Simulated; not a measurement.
`[GeH3][Al]1[CH2][SiH2]1` + H₂ → `[CH2]1[AlH][SiH2]1` + GeH₄  (hydrogenolysis of the Al–Ge bond)

Calculated with an electronic-structure code (gas phase, PBE0-D4/def2-TZVP geometries, no zero-point term in ΔE). CCSD(T)/CBS adds triple-zeta CCSD(T) − MP2 to the extrapolated MP2 energy (def2 sets, frozen cores). This one scheme is used for every species. For Ge outer-core shells are correlated without core-valence functions, which leaves a few kJ/mol of doubt a bond. Scalar relativity is left out up to krypton.

`[GeH3][Al]1[CH2][SiH2]1`:

Z-matrix (Å, degrees):
```
Ge
Al 1 2.471
H 1 1.541 2 109.9
H 1 1.540 2 112.8 3 120.4
H 1 1.540 2 110.8 3 -118.5
C 2 1.959 1 142.3 3 -116.6
Si 2 2.335 1 165.5 3 57.8
H 6 1.097 2 110.3 1 -74.1
H 6 1.089 2 128.1 1 62.8
H 7 1.488 2 130.2 1 87.4
H 7 1.489 2 118.5 1 -77.1
```

H₂:

Cartesian coordinates in Å:
```
H 0.146 0.138 -0.314
H -0.146 -0.138 0.314
```

`[CH2]1[AlH][SiH2]1`:

Z-matrix (Å, degrees):
```
C
Si 1 1.924
Al 1 1.951 2 73.8
H 1 1.089 2 119.6 3 126.4
H 1 1.098 2 111.0 3 -105.5
H 2 1.489 1 112.6 3 -109.3
H 2 1.489 1 117.3 3 122.4
H 3 1.581 1 142.0 2 178.7
```

GeH₄:

Z-matrix (Å, degrees):
```
Ge
H 1 1.534
H 1 1.534 2 109.5
H 1 1.534 2 109.5 3 -120.0
H 1 1.534 2 109.5 3 120.0
```

Problem. Is it downhill or uphill in electronic energy at CCSD(T)/CBS, and by how much? (Best estimate.)

Solution. The calculation gave: Uphill: ΔE = +5.2 kcal/mol.

Problem. What do these levels give: HF/def2-TZVPP, SCS-MP2/def2-TZVPP, CCSD/def2-TZVPP, SCS-MP2/def2-QZVPP, HF/CBS(def2), MP2/CBS(def2)? (An estimate is asked.)

Solution. Computed: HF/def2-TZVPP -2.2, SCS-MP2/def2-TZVPP 3.4, CCSD/def2-TZVPP 3.3, SCS-MP2/def2-QZVPP 3.6, HF/CBS(def2) -2.5, MP2/CBS(def2) 5.9 kcal/mol.

Largest T1 diagnostic among the species: 0.013.

The D4 term adds +1.5 kcal/mol with B3LYP and +0.9 kcal/mol with PBE0; it sums over pairs of atoms, weighted by their polarisabilities, and B3LYP, whose exchange is more repulsive, gets the larger term. In def2-TZVPP, CCSD(T) changes the Hartree–Fock value by +6.7 kcal/mol (the triples alone add +1.3 kcal/mol) and MP2 changes it by +7.4 kcal/mol. From PBE to PBE0 (25 % exact exchange), in def2-TZVPP and without D4, ΔE moves by −1.3 kcal/mol.

B3LYP here is the variant with VWN-RPA as its local correlation; programs differ in this.

Wall times of runs on species here (2 to 11 atoms): PBE0-D4/def2-TZVPP single point (4 runs), 0.05 to 4.5 s each on 2 to 4 threads; CCSD(T)/def2-TZVPP single point (4 runs), 0.1 s to 3 min each on 2 to 4 threads; PBE0-D4/def2-TZVP relaxation (4 runs), 0.15 to 66 s each on 2 to 4 threads; CCSD(T)/def2-QZVPP single point (2 runs), 0.15 to 33 s each on 2 threads; PBE0-D4/def2-TZVP vibrational analysis (3 runs), 0.15 to 74 s each on 2 threads; MP2/def2-QZVPP single point (2 runs), 14 to 37 s each on 2 to 4 threads. The processor was Arm Neoverse V1 (where recorded). Some hosts were shared, so the times are rough. The program was a development build.
